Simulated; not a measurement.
Neutral neon, configuration [He] 2s1.75 2p6 3p0.25 (fractional occupations, a model configuration). Method: scalar-relativistic Kohn-Sham, PBEsol, spin-polarised, spherical densities, finite nucleus; open shells are filled with parallel spins first; Fermi nuclear charge, rms radius 3.0055 fm; computed with a radial shooting solver on a logarithmic mesh with Libxc functionals.

X-ray form factor f0, the Fourier transform of the density (f0(0) = 10):

sin(theta)/lambda (1/angstrom),f0 (electrons)
0.05,9.594
0.1,9.125
0.15,8.449
0.2,7.648
0.25,6.809
0.3,5.998
0.4,4.594
0.5,3.546
0.6,2.816
0.8,1.997
1,1.623
1.25,1.381
1.5,1.212
2,0.919

Time and hardware: the calculation behind this took 0.21 s on one thread (processor not recorded).
